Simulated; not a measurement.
A nudged elastic band was laid between two geometries of BFH2O + H4Si (10 atoms, charge 0, multiplicity 1).

Method: RKS PBE0-D4/6-31G* in the program.

```
movable images  : 7
climbing image  : yes
spring          : 5.0 eV/Å²
optimiser       : quadratic models (default)
start path      : through a guess of the saddle point
force threshold : 0.03 eV/Å
iteration limit : 60
end points      : relaxed
```

First end point:

```xyz
10
Properties=species:S:1:pos:R:3
B -0.061 -0.765 -0.368
H -0.557 -1.720 0.164
O 1.218 -0.729 -0.791
H 1.678 -1.558 -0.612
F -0.798 0.324 -0.555
Si 0.123 2.854 1.284
H 0.573 3.977 2.155
H 0.641 3.063 -0.093
H -1.364 2.813 1.274
H 0.656 1.579 1.838
```

Last end point:

```xyz
10
Properties=species:S:1:pos:R:3
B 0.616 0.482 -0.367
H -1.001 -0.369 2.554
O 1.345 0.254 -1.481
H 1.412 -0.695 -1.673
F 0.106 -0.569 0.292
Si 0.301 2.374 0.299
H 0.878 2.537 1.665
H 0.918 3.386 -0.602
H -1.163 2.649 0.394
H -1.306 -0.213 3.214
```

(1) Which bonds break or form, and what moves?

(2) Give the energies along the band, and the barrier.

(3) What is the geometry of the highest image?

## Answers

(1) Bonds broken: B1–H2, Si6–H10. Bonds formed: B1–Si6, H2–H10. BFH2O + H4Si becomes BFH4OSi + H2.

(2) The forces met the threshold. The highest image is number 4 of 0 to 8, 218.2 kJ/mol above the first end and 176.0 kJ/mol above the last; the last end lies 42.3 kJ/mol above the first. Neighbouring images differ by up to 1.7 eV, so the band resolves the path poorly. A vibrational analysis at the climbing image gives one clearly imaginary mode, 1168i cm⁻¹: a first-order saddle point. The orbitals stay closed-shell, which can raise the energy where a bond breaks towards radicals; this wasn't checked here.

```json
{"image": "0", "path coordinate (Å)": "0.00", "energy (kJ/mol)": "0.0", "B1–H2 (Å)": "1.20", "Si6–H10 (Å)": "1.49", "B1–Si6 (Å)": "3.98"}
{"image": "1", "path coordinate (Å)": "1.01", "energy (kJ/mol)": "0.6", "B1–H2 (Å)": "1.20", "Si6–H10 (Å)": "1.49", "B1–Si6 (Å)": "3.70"}
{"image": "2", "path coordinate (Å)": "2.02", "energy (kJ/mol)": "4.6", "B1–H2 (Å)": "1.20", "Si6–H10 (Å)": "1.49", "B1–Si6 (Å)": "3.42"}
{"image": "3", "path coordinate (Å)": "3.03", "energy (kJ/mol)": "53.6", "B1–H2 (Å)": "1.20", "Si6–H10 (Å)": "1.51", "B1–Si6 (Å)": "2.78"}
{"image": "4", "path coordinate (Å)": "4.04", "energy (kJ/mol)": "218.2", "B1–H2 (Å)": "1.36", "Si6–H10 (Å)": "1.95", "B1–Si6 (Å)": "2.17"}
{"image": "5", "path coordinate (Å)": "5.33", "energy (kJ/mol)": "58.3", "B1–H2 (Å)": "2.48", "Si6–H10 (Å)": "2.80", "B1–Si6 (Å)": "2.03"}
{"image": "6", "path coordinate (Å)": "6.63", "energy (kJ/mol)": "44.1", "B1–H2 (Å)": "2.97", "Si6–H10 (Å)": "3.78", "B1–Si6 (Å)": "2.03"}
{"image": "7", "path coordinate (Å)": "7.92", "energy (kJ/mol)": "42.5", "B1–H2 (Å)": "3.23", "Si6–H10 (Å)": "4.23", "B1–Si6 (Å)": "2.03"}
{"image": "8", "path coordinate (Å)": "9.22", "energy (kJ/mol)": "42.3", "B1–H2 (Å)": "3.45", "Si6–H10 (Å)": "4.22", "B1–Si6 (Å)": "2.03"}
```

(3) 
```xyz
10
Properties=species:S:1:pos:R:3
B 0.084 0.213 0.117
H -0.257 -0.571 1.168
O 1.427 -0.007 -0.210
H 1.563 -0.910 -0.522
F -0.937 0.069 -0.787
Si 0.098 2.285 0.763
H 1.093 2.609 1.823
H 0.518 2.871 -0.537
H -1.232 2.831 1.156
H -0.248 0.447 1.323
```

Run time: 9.1 min on 1 thread of Arm Neoverse V1 (shared host), peak memory 0.18 GiB.
